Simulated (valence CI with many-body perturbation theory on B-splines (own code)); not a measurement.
Forbidden lines of Ac17+

Calculated by relativistic CI+MBPT: four valence electrons over a frozen Dirac-Fock core [Xe] 4f14, radial functions for each j: 7 s, 7 p, 8 d, 6 f, 4 g, 1 h, with the one-electron correlation potential Σ1 (screened to all orders), the two-electron term Σ2, the three-electron term Σ3, Breit, model QED; selected single and double excitations, second order for the rest, scaled by the run's own slope (own B-spline code, finite nucleus).

No measured spectrum was set against this ion. As an estimate, terms of the open shell hold to 2 to 4 % of their energy, and close levels can change places. Excitations out of the core, of the other parity, are not computed and may begin above about 68.6 eV (a cautious bound); beyond it only levels of the ground parity were kept, without lifetimes.

Lines 51 to 100 of 119 in falling wavelength, among levels below 68.63 eV, chosen from the decays that carry over 1 % of a level's rate. Wavelengths and rates use the calculated energies, so an error of 3000 cm⁻¹ moves a line at 155.9 nm by 4.7 % and its rate by three times that or more. Electric multipoles are in the length gauge, E1 and E2 with the static RPA response of the core. S is in atomic units (e²a₀⁴ for E2 and M2, e²a₀⁶ for E3), for M1 in squared Bohr magnetons. Weak lines are less certain than strong ones. Lines between different terms over intervals too small for the method are left out, as are lines whose strength nearly cancels.

Levels are named by their leading jj configuration (3d3/2^4 stands for four electrons in 3d with j = 3/2), which in mixed levels can hold well under half, so a name can repeat and another be missing. Letters in brackets count levels of one name in rising energy.

```tsv
λ vac (nm)	Upper	Lower	Type	A (s⁻¹)	S (a.u.)
155.9	(5d3/2 5d5/2^3) J=3 [a]	(5d3/2^2 5d5/2^2) J=3 [a]	M1	3.66e+03	3.60e+00
155.9	(5d3/2^2 5d5/2^2) J=3 [b]	(5d3/2^3 5d5/2) J=3	M1	3.88e+02	3.81e-01
154.9	(5d3/2^2 5d5/2^2) J=4 [b]	(5d3/2^3 5d5/2) J=3	M1	6.96e+02	8.63e-01
154.4	(5d3/2 5d5/2^3) J=4 [a]	(5d3/2^2 5d5/2^2) J=3 [a]	M1	2.07e+03	2.54e+00
153.2	(5d3/2 5d5/2^3) J=5	(5d3/2^2 5d5/2^2) J=5	M1	1.35e+03	1.98e+00
152.1	(5d3/2 5d5/2^3) J=2 [a]	(5d3/2^2 5d5/2^2) J=3 [b]	M1	2.39e+03	1.56e+00
151.8	(5d3/2^2 5d5/2^2) J=2 [b]	(5d3/2^3 5d5/2) J=3	M1	1.30e+01	8.44e-03
149.2	(5d3/2^2 5d5/2^2) J=2 [a]	(5d3/2^3 5d5/2) J=1	M1	5.01e+03	3.09e+00
149.1	(5d3/2 5d5/2^3) J=4 [a]	(5d3/2^2 5d5/2^2) J=4 [a]	M1	5.35e+03	5.91e+00
148.8	(5d3/2 5d5/2^3) J=3 [b]	(5d3/2^2 5d5/2^2) J=2 [b]	M1	1.10e+03	9.45e-01
148.7	(5d3/2 5d5/2^3) J=0	(5d3/2^2 5d5/2^2) J=1	M1	3.42e+03	4.16e-01
148.6	(5d3/2^3 5d5/2) J=2	(5d3/2^4) J=0	E2	4.97e+00	1.61e-01
148.6	(5d3/2^2 5d5/2^2) J=2 [d]	(5d3/2^2 5d5/2^2) J=2 [a]	M1	2.16e+01	1.31e-02
148.5	(5d3/2 5d5/2^3) J=3 [a]	(5d3/2^2 5d5/2^2) J=2 [a]	M1	5.25e+03	4.46e+00
147.9	(5d3/2 5d5/2^3) J=4 [b]	(5d3/2^2 5d5/2^2) J=4 [c]	M1	1.94e+03	2.10e+00
147.7	(5d3/2 5d5/2^3) J=6	(5d3/2^2 5d5/2^2) J=5	M1	2.32e+03	3.60e+00
146.4	(5d3/2 5d5/2^3) J=1 [b]	(5d3/2^2 5d5/2^2) J=2 [c]	M1	2.07e+03	7.22e-01
145.9	(5d3/2 5d5/2^3) J=3 [c]	(5d3/2^2 5d5/2^2) J=2 [c]	M1	1.48e+03	1.19e+00
145.9	(5d3/2 5d5/2^3) J=3 [b]	(5d3/2^2 5d5/2^2) J=4 [b]	M1	7.91e+02	6.38e-01
145.1	(5d3/2 5d5/2^3) J=3 [b]	(5d3/2^2 5d5/2^2) J=3 [b]	M1	2.30e+03	1.82e+00
143.8	(5d3/2^2 5d5/2^2) J=3 [b]	(5d3/2^3 5d5/2) J=4	M1	2.11e+03	1.63e+00
143.0	(5d3/2^2 5d5/2^2) J=4 [b]	(5d3/2^3 5d5/2) J=4	M1	3.59e+01	3.51e-02
141.5	(5d3/2^2 5d5/2^2) J=3 [b]	(5d3/2^3 5d5/2) J=2	M1	1.13e+02	8.28e-02
138.1	(5d3/2^2 5d5/2^2) J=2 [b]	(5d3/2^3 5d5/2) J=2	M1	7.06e+02	3.44e-01
135.7	(5d3/2 5d5/2^3) J=2 [a]	(5d3/2^2 5d5/2^2) J=1	M1	1.33e+03	6.15e-01
133.3	(5d3/2 5d5/2^3) J=1 [a]	(5d3/2^2 5d5/2^2) J=2 [a]	M1	4.78e+03	1.26e+00
132.2	(5d3/2 5d5/2^3) J=5	(5d3/2^2 5d5/2^2) J=4 [a]	M1	7.25e+02	6.82e-01
130.9	(5d3/2 5d5/2^3) J=2 [b]	(5d3/2^2 5d5/2^2) J=2 [c]	M1	2.14e+03	8.91e-01
126.8	(5d3/2 5d5/2^3) J=1 [a]	(5d3/2^2 5d5/2^2) J=0 [a]	M1	4.83e+03	1.09e+00
117.0	(5d3/2^2 5d5/2^2) J=2 [c]	(5d3/2^3 5d5/2) J=3	M1	4.84e+03	1.44e+00
116.3	(5d3/2 5d5/2^3) J=2 [a]	(5d3/2^2 5d5/2^2) J=3 [a]	M1	2.50e+03	7.29e-01
113.8	(5d3/2 5d5/2^3) J=1 [b]	(5d3/2^2 5d5/2^2) J=2 [b]	M1	1.95e+02	3.19e-02
112.1	(5d3/2 5d5/2^3) J=3 [b]	(5d3/2^2 5d5/2^2) J=3 [a]	M1	7.48e+02	2.74e-01
111.8	(5d3/2 5d5/2^3) J=3 [c]	(5d3/2^2 5d5/2^2) J=4 [b]	M1	2.23e+02	8.08e-02
111.3	(5d3/2^2 5d5/2^2) J=4 [c]	(5d3/2^3 5d5/2) J=3	M1	1.48e+03	6.81e-01
109.3	(5d3/2 5d5/2^3) J=3 [b]	(5d3/2^2 5d5/2^2) J=4 [a]	M1	9.00e+02	3.05e-01
108.7	(5d3/2^2 5d5/2^2) J=2 [c]	(5d3/2^3 5d5/2) J=2	M1	1.35e+03	3.22e-01
108.5	(5d3/2^2 5d5/2^2) J=2 [b]	(5d3/2^3 5d5/2) J=1	M1	2.71e+02	6.40e-02
108.2	(5d3/2 5d5/2^3) J=3 [b]	(5d3/2^2 5d5/2^2) J=2 [a]	M1	1.48e+02	4.88e-02
107.1	(5d3/2 5d5/2^3) J=4 [b]	(5d3/2^2 5d5/2^2) J=3 [b]	M1	1.78e+03	7.31e-01
106.0	(5d3/2^2 5d5/2^2) J=0 [b]	(5d3/2^2 5d5/2^2) J=1	M1	2.76e+03	1.22e-01
104.2	(5d3/2 5d5/2^3) J=2 [b]	(5d3/2^2 5d5/2^2) J=2 [b]	M1	2.06e+02	4.32e-02
102.5	(5d3/2 5d5/2^3) J=1 [b]	(5d3/2^2 5d5/2^2) J=1	M1	1.05e+03	1.26e-01
102.3	(5d3/2 5d5/2^3) J=2 [b]	(5d3/2^2 5d5/2^2) J=3 [b]	M1	6.42e+02	1.28e-01
94.79	(5d3/2 5d5/2^3) J=4 [b]	(5d3/2^2 5d5/2^2) J=5	M1	2.59e+03	7.35e-01
94.65	(5d3/2 5d5/2^3) J=2 [b]	(5d3/2^2 5d5/2^2) J=1	M1	1.14e+03	1.79e-01
92.57	(5d3/2^2 5d5/2^2) J=2 [d]	(5d3/2^3 5d5/2) J=3	M1	3.64e+01	5.35e-03
92.57	(5d3/2^2 5d5/2^2) J=2 [d]	(5d3/2^3 5d5/2) J=3	E2	3.61e+01	1.10e-01
90.82	(5d3/2 5d5/2^3) J=3 [c]	(5d3/2^2 5d5/2^2) J=3 [a]	M1	5.46e+02	1.06e-01
88.44	(5d3/2 5d5/2^3) J=1 [b]	(5d3/2^2 5d5/2^2) J=2 [a]	M1	2.01e+03	1.55e-01
```

The calculation behind this took 5.2 min (wall time) on one thread of Intel Xeon at 2.3 GHz. The host was shared with other jobs, which can slow a run.
